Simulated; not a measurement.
Reactions of C2H7ClSi (`CC([SiH3])Cl`).

Gas-phase electronic energies from the program, PBE0-D4/def2-TZVP geometries. CBS: MP2 limit from def2 TZ/QZ plus the TZ coupled-cluster correction, frozen cores. This one scheme is used for every species. Functionals use def2-TZVPP. One conformer a species, not always the lowest.

```
                                                     reaction  ωB97X-V (kJ/mol)  HF/CBS(def2) (kJ/mol)  MP2/CBS(def2) (kJ/mol)  LDA (SPW92) (kJ/mol)  CCSD(T)/CBS(def2) (kJ/mol)
                  `CC([SiH3])Cl` + H–F → `FC([SiH3])Cl` + CH₄                41                     36                      69                    43                          58
            `CC([SiH3])Cl` + `CC=N` → `C/C=N\[SiH3]` + `CCCl`               -43                    -59                     -44                   -42                         -42
  `CC([SiH3])Cl` + `NC[SiH2]Cl` → `[SiH3]NC[SiH2]Cl` + `CCCl`               -56                    -72                     -57                   -50                         -56
   `CC([SiH3])Cl` + `[OH][AlH2]` → `[AlH2][O][SiH3]` + `CCCl`              -121                   -156                    -120                  -103                        -120
`CC([SiH3])Cl` + `B[SiH](C)Cl` → `C[SiH](Cl)B[SiH3]` + `CCCl`                -9                     -6                       1                   -15                          -7
```

Largest T1 diagnostic: 0.013, for `C/C=N\[SiH3]`.

Wall times of runs on species here (2 to 13 atoms): PBE0-D4/def2-TZVPP single point (13 runs), 0.15 to 5.5 s each; PBE0-D4/def2-TZVP vibrational analysis (13 runs), 1.2 s to 4.1 min each. They ran on 2 to 4 threads of various AMD EPYC, Arm Neoverse and Intel Xeon processors (where recorded). Some hosts were shared, so the times are rough. The program was a development build.
